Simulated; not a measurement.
One change: `NB([SiH3])[O][ZnH]` becomes `BCB(N)[SiH3]`.

PBE0-D4/def2-TZVP geometries, multiplicity 1. Each molecule was computed in one conformer, which needn't be the lowest. `NB([SiH3])[O][ZnH]` holds a close contact that its SMILES doesn't draw: Zn···N 2.18 Å.

Scalar relativity is left out up to krypton.

```tsv
property	`NB([SiH3])[O][ZnH]`
size of the dipole moment (PBE/def2-TZVPP) / D	3.01
LUMO energy (PBE/def2-TZVPP) / eV	-1.54
HOMO–LUMO gap (B3LYP/def2-TZVPP) / eV	6.43
HOMO energy (ωB97M-V/def2-TZVPP) / eV	-9.54
HOMO–LUMO gap (PBE0/def2-TZVPP) / eV	6.82
size of the dipole moment (ωB97M-V/def2-TZVPP) / D	3.10
```

(1) What does the change do to each property? (An estimate is asked.)

Answers

(1) The calculation gave: 
```tsv
property	`BCB(N)[SiH3]`	shift
size of the dipole moment (PBE/def2-TZVPP) / D	2.34	-0.67
LUMO energy (PBE/def2-TZVPP) / eV	-2.37	-0.83
HOMO–LUMO gap (B3LYP/def2-TZVPP) / eV	5.92	-0.51
HOMO energy (ωB97M-V/def2-TZVPP) / eV	-9.86	-0.32
HOMO–LUMO gap (PBE0/def2-TZVPP) / eV	6.30	-0.52
size of the dipole moment (ωB97M-V/def2-TZVPP) / D	2.26	-0.84
```

With PBE0 the HOMO falls by 0.32 eV and the LUMO falls by 0.85 eV, so the gap narrows by about 0.53 eV. PBE moves the HOMO by -0.34 eV and ωB97M-V by -0.32 eV. The zero-point energy changes by 100.9 kJ/mol with +9 modes. Dipoles are sizes alone; their direction can turn.

B3LYP here is the variant with VWN-RPA as its local correlation; programs differ in this.

Positive LUMOs are unbound, so they and the gaps depend on the basis.

Wall times of runs on species here (11 to 14 atoms): PBE0-D4/def2-TZVPP single point (2 runs), 2.4 to 4.8 s each; B97M-V/def2-TZVPP single point (2 runs), 6 to 14 s each; wB97M-V/def2-TZVPP single point (2 runs), 8 to 18 s each; PBE0-D4/def2-TZVP relaxation (2 runs), 70 s to 2.2 min each; PBE0-D4/def2-TZVP vibrational analysis (2 runs), 2.3 to 3.6 min each. They ran on 4 threads of Arm Neoverse V1 or Intel Xeon Platinum 8581C. The hosts were shared with other jobs. The program was a development build.
